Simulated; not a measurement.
Correlation energies from several functionals, in hartree. Species: Rg [Rn] 5f14 6d10 7s1; K4+ [Ne] 3s2 3p3; Yb [Xe] 4f14 6s2; Bi [Hg] 6p3. Method: non-relativistic Kohn-Sham, LDA (Slater exchange, Perdew-Wang correlation), spin-polarised, spherical densities, point nucleus; computed with a radial shooting solver on a logarithmic mesh with Libxc functionals. Every spin shell is full or empty, so the densities are truly spherical. Functionals are evaluated on that one density, not self-consistently.

| functional | Rg | K4+ | Yb | Bi |
|---|---|---|---|---|
| PW92 | -12.087 | -1.2614 | -7.1099 | -8.6279 |
| VWN5 | -12.133 | -1.2680 | -7.1395 | -8.6632 |
| PZ | -12.103 | -1.2545 | -7.1135 | -8.6341 |
| Wigner | -6.0215 | -0.71622 | -3.7655 | -4.4171 |
| PBEsol | -8.1624 | -0.67445 | -4.6350 | -5.6969 |
| LYP | -6.1987 | -0.63306 | -3.7367 | -4.4773 |
| P86 | -8.2103 | -0.65841 | -4.6523 | -5.7209 |
| PW91 | -7.8476 | -0.63746 | -4.4341 | -5.4594 |
| AM05 | -11.469 | -1.1447 | -6.6765 | -8.1364 |
| OP (B88) | -6.1185 | -0.60554 | -3.6477 | -4.3862 |
| TPSS | -7.3415 | -0.57878 | -4.1267 | -5.0859 |
| revTPSS | -7.3920 | -0.59178 | -4.1668 | -5.1296 |
| B95 | -9.1893 | -0.69733 | -5.1155 | -6.3092 |

Time and hardware: 4 timed runs behind this took 0.11 to 0.35 s of wall time each, on one thread of Arm Neoverse V2. The hosts were shared with other jobs.
